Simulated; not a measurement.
The numbers below are computed, except where a source is named.
Problem. Db, configuration [Rn] 5f14 6d3 7s2. Code: a radial shooting solver on a logarithmic mesh with Libxc functionals. Model: non-relativistic Kohn-Sham, LB94 model potential, spin-polarised, spherical densities, point nucleus; open shells are filled with parallel spins first (spin-orbit coupling, left out, can overturn this in heavy ions); relativity is left out, which matters for an element this heavy. Some entries of the table are withheld. Estimate them.

orbital  occ.  eigenvalue (eV)  r(max) (bohr)
1s down     1        -132455.7       0.009558
1s up       1        -132455.7       0.009558
2s up       1        -23616.48        0.05150
2s down     1        -23616.43        0.05150
2p up       3        -22960.66        0.03978
2p down     3        -22960.64        0.03978
3s up       1        -6224.988         0.1380
3s down     1        -6224.971         0.1380
3p up       3        -5891.872         0.1290
3p down     3        -5891.847         0.1290
3d up       5        -5266.720        0.09988
3d down     5        -5266.670        0.09988
4s up       1        -1690.664         0.2963
4s down     1        -1690.634         0.2963
4p up       3        -1528.835         0.2919
4p down     3        -1528.800         0.2920
4d up       5        -1224.601         0.2780
4d down     5        -1224.559         0.2780
4f up       7        -797.2924         0.2294
4f down     7        -797.2541         0.2294
5s up       1        -382.4952         0.5882
5s down     1        -382.3654         0.5882
5p up       3        -314.6967         0.6000
5p down     3        -314.5836         0.6000
5d up       5        -192.9321         0.6272
5d down     5        -192.8710         0.6273
6s down     1         -58.5173          1.236
6s up       1         -58.1727          1.236
5f down     7         -43.6580         0.7001
5f up       7         -43.5652         0.6995
6p down     3         -38.5300          1.339
6p up       3         -38.3105          1.341
6d up       3         -10.1725          1.742
6d down     0          -9.7301          1.714
7s up       1              (1)          3.167
7s down     1              (2)          3.178

Solution. 
(1) 7s up eigenvalue (eV): -7.9646
(2) 7s down eigenvalue (eV): -6.7771

Cost: the calculation behind this took 5.6 s of wall time on one thread (processor not recorded).
